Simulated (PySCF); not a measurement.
Atom-mapped SMILES (the numbers label the heavy atoms): `[CH3:1][CH2:2][CH2:3][CH2:4][N+:5](=[O:6])[O-:7]` (H(Xn): hydrogen on atom n).

GIAO shifts from PySCF 2.14.0 with density-fitted response routines on PBE0-D3(BJ)/def2-SVP geometries (one conformer, non-relativistic, equivalent nuclei averaged), against TMS at the same level and in the same medium; PCM means IEF-PCM chloroform.

Measured (solution, not stated per compound (mostly CDCl3 or CCl4); Pretsch, Buehlmann, Badertscher, Structure Determination of Organic Compounds, 4th ed. (2009)): H(C4) 4.47, H(C3) 2.07, H(C2) 1.50, H(C1) 1.07 ppm.

Task: Which unscaled values do PBE0/pcSseg-1, PCM; WP04/pcSseg-1, PCM; wB97X-D/pcSseg-1, PCM give, and how close are they?

Result: 
```tsv
atoms	measured	PBE0/pcSseg-1, PCM	WP04/pcSseg-1, PCM	wB97X-D/pcSseg-1, PCM
H(C4)	4.47	4.39	4.35	4.36
H(C3)	2.07	1.96	1.94	1.91
H(C2)	1.50	1.34	1.29	1.29
H(C1)	1.07	1.05	1.05	1.06
```

Mean absolute error for 1H: PBE0/pcSseg-1, PCM 0.09, WP04/pcSseg-1, PCM 0.12, wB97X-D/pcSseg-1, PCM 0.12 ppm.

Wall times with 16 atoms in the input: WP04/pcSseg-1 NMR shielding, 17 s; PBE0/pcSseg-1 NMR shielding, 19 s; wB97X-D/pcSseg-1 NMR shielding, 22 s. They ran on one thread of Arm Neoverse V1. Each time covers all that its run computed. The hosts were shared with other jobs.
